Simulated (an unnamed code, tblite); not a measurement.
Cost and result up the ladder for Cu(NH3)(SeMe) (CH₆CuNSe) (10 atoms). The state is a singlet with charge 0. Geometry: PBE-D4/def2-SVP.

| atom | x (Å) | y (Å) | z (Å) |
| --- | --- | --- | --- |
| Cu1 | -0.7318 | -0.0711 | -0.5755 |
| N2 | -0.3741 | -0.9025 | -2.3147 |
| H3 | -0.0871 | -1.8900 | -2.2343 |
| H4 | 0.3712 | -0.4217 | -2.8415 |
| H5 | -1.2116 | -0.8898 | -2.9168 |
| Se6 | -1.2300 | 0.8908 | 1.3889 |
| C7 | 0.5656 | 0.8229 | 2.2375 |
| H8 | 0.9193 | -0.2189 | 2.3542 |
| H9 | 0.4695 | 1.2768 | 3.2430 |
| H10 | 1.3090 | 1.4033 | 1.6592 |

The unnamed code on 4 threads of Arm Neoverse V1 on a shared host. Times are rough, summed over both states, and most runs start from the orbitals of an earlier one. ωB97X-V/def2-TZVP serves as the yardstick here, not as an exact answer. The other state is a triplet at its own geometry.

The xTB rows come from tblite. HSE06 is defined as in plane-wave codes, on full-range PBE exchange. Correlated methods freeze 20 core orbitals; core or outer-core shells of Se are correlated, in sets that lack core-valence functions.

Run but left out: HF/STO-3G (triplet: ⟨S²⟩ 3.00, where a pure state has 2.00).

Correlated methods converge slowly with the basis.

xTB has no spin-polarisation term.

```csv
level,functions,triplet − singlet (eV),difference from ωB97X-V/def2-TZVP (eV)
r2SCAN-D4/def2-TZVP,191,2.52,-0.53
BLYP-D4/def2-TZVP,191,2.53,-0.53
PBE0-D4/def2-TZVP,191,2.73,-0.32
ωB97X-V/def2-TZVP,191,3.05,0.00
RPA@PBE/def2-TZVP,191,2.54,-0.51
GFN2-xTB,32,4.51,1.46
HSE06-D4/def2-TZVP,191,2.72,-0.33
PBE-D4/def2-TZVP (with forces),191,2.56,-0.49
B97M-V/def2-TZVP,191,2.65,-0.40
LDA (SPW92)/def2-TZVP,191,2.81,-0.24
GFN1-xTB,38,3.89,0.84
```

Problem. Estimate how long each takes.

Solution. LDA (SPW92)/def2-TZVP 3.9 s; BLYP-D4/def2-TZVP 8.3 s; PBE-D4/def2-TZVP (with forces) 8.6 s; PBE0-D4/def2-TZVP 14 s; HSE06-D4/def2-TZVP 15 s; RPA@PBE/def2-TZVP 16 s; r2SCAN-D4/def2-TZVP 19 s; B97M-V/def2-TZVP 37 s; ωB97X-V/def2-TZVP 65 s. On shared hardware such times vary by a factor of up to 3.
